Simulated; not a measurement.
Values are calculated unless marked as measured or tabulated.
Th3+, 87 electrons, occupied as [Rn] 5f1. Code: a radial shooting solver on a logarithmic mesh with Libxc functionals. Model: scalar-relativistic Kohn-Sham, BLYP, spin-unpolarised, spherical densities, point nucleus.

Normalised radial functions P(r) = r R(r), r in bohr:

r	5p	5d
0.001004	0.0048	0.0000
0.00116	0.0060	0.0000
0.001339	0.0076	0.0000
0.001559	0.0097	0.0001
0.001801	0.0122	0.0001
0.002096	0.0156	0.0002
0.002421	0.0196	0.0002
0.002796	0.0246	0.0003
0.003255	0.0312	0.0005
0.003759	0.0390	0.0007
0.004377	0.0492	0.0011
0.005054	0.0612	0.0016
0.005837	0.0757	0.0024
0.006795	0.0944	0.0035
0.007848	0.1156	0.0051
0.009136	0.1421	0.0075
0.01055	0.1712	0.0109
0.01219	0.2040	0.0155
0.01419	0.2421	0.0226
0.01638	0.2801	0.0319
0.01907	0.3199	0.0455
0.02203	0.3537	0.0631
0.02544	0.3792	0.0863
0.02961	0.3906	0.1182
0.0342	0.3795	0.1564
0.03982	0.3367	0.2056
0.04598	0.2608	0.2598
0.0531	0.1481	0.3187
0.06182	-0.0071	0.3804
0.0714	-0.1755	0.4299
0.08245	-0.3423	0.4594
0.09599	-0.4818	0.4539
0.1109	-0.5412	0.4000
0.1291	-0.4915	0.2812
0.149	-0.3223	0.1098
0.1721	-0.0489	-0.1051
0.2004	0.2965	-0.3456
0.2314	0.5926	-0.5402
0.2694	0.7687	-0.6545
0.3111	0.7306	-0.6328
0.3593	0.4713	-0.4656
0.4183	0.0065	-0.1478
0.4831	-0.5095	0.2368
0.5624	-0.9936	0.6510
0.6495	-1.2840	0.9720
0.7501	-1.3580	1.1638
0.8733	-1.2205	1.1996
1.009	-0.9603	1.0920
1.174	-0.6482	0.8805
1.356	-0.3909	0.6462
1.566	-0.2058	0.4276
1.823	-0.0891	0.2456
2.105	-0.0342	0.1285
2.451	-0.0102	0.0563
2.831	-0.0026	0.0221
3.269	-0.0005	0.0074
3.806	-0.0001	0.0019
4.395	0.0000	0.0004
5.117	0.0000	0.0001
5.909	0.0000	0.0000

5p: eigenvalue -208.06 eV, 3 radial nodes at r = 0.0614, 0.176, 0.419 bohr, <r> = 0.786 bohr, 90 % of the charge inside 1.12 bohr. 5d: eigenvalue -108.64 eV, 2 radial nodes at r = 0.161, 0.443 bohr, <r> = 0.932 bohr, 90 % of the charge inside 1.36 bohr.

Time and hardware: the calculation behind this took 0.24 s (wall time) on one thread (processor not recorded).
